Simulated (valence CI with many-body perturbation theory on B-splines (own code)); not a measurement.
**Rn LXXIII: fill in the table**

Calculated by valence CI with perturbative core correlation (CI+MBPT): four valence electrons over a frozen Dirac-Fock core [Ne], radial functions for each j: 11 s, 11 p, 9 d, 7 f, 5 g, 2 h, 1 i, with the one-electron correlation potential Σ1, the two-electron term Σ2, the three-electron term Σ3, Breit, model QED; selected CI, second order for the rest (own B-spline code, finite nucleus).

No measured spectrum was set against this ion. As an estimate, large intervals hold to a few tenths of a per cent, small ones and those within an open d or f shell to about a per cent.

```tsv
Level	E (Ry)
(3s^2 3p1/2^2) J=0	0.00
(3s^2 3p1/2 3p3/2) J=1	53.78
(3s^2 3p1/2 3p3/2) J=2	54.57
(3s 3p1/2^2 3p3/2) J=2	69.76
(3s 3p1/2^2 3p3/2) J=1	?
(3s^2 3p1/2 3d3/2) J=2	73.35
(3s^2 3p1/2 3d3/2) J=1	77.56
(3s^2 3p1/2 3d5/2) J=2	?
(3s^2 3p1/2 3d5/2) J=3	87.28
(3s 3p1/2^2 3d3/2) J=1	89.73
(3s 3p1/2^2 3d3/2) J=2	?
(3s 3p1/2^2 3d5/2) J=3	103.08
(3s 3p1/2^2 3d5/2) J=2	104.34
(3s^2 3p3/2^2) J=2	109.02
(3s^2 3p3/2^2) J=0	110.82
(3s 3p1/2 3p3/2^2) J=2 [a]	?
(3s 3p1/2 3p3/2^2) J=3	124.29
(3s 3p1/2 3p3/2^2) J=0	125.18
(3s 3p1/2 3p3/2^2) J=2 [b]	?
(3s 3p1/2 3p3/2^2) J=1 [a]	?
```

Levels are named by their leading jj configuration (3d3/2^4 stands for four electrons in 3d with j = 3/2), which in mixed levels can hold well under half, so a name can repeat and another be missing. Letters in brackets count levels of one name in rising energy.

Task: The levels stand in rising order. What does the calculation give for the missing energies?

Result: (3s 3p1/2^2 3p3/2) J=1 72.01; (3s^2 3p1/2 3d5/2) J=2 87.11; (3s 3p1/2^2 3d3/2) J=2 90.41; (3s 3p1/2 3p3/2^2) J=2 [a] 122.56; (3s 3p1/2 3p3/2^2) J=2 [b] 126.41; (3s 3p1/2 3p3/2^2) J=1 [a] 126.57.

The calculation behind this took 3.4 min (wall time) on one thread of Arm Neoverse V1. The host was shared, so the time is rough.
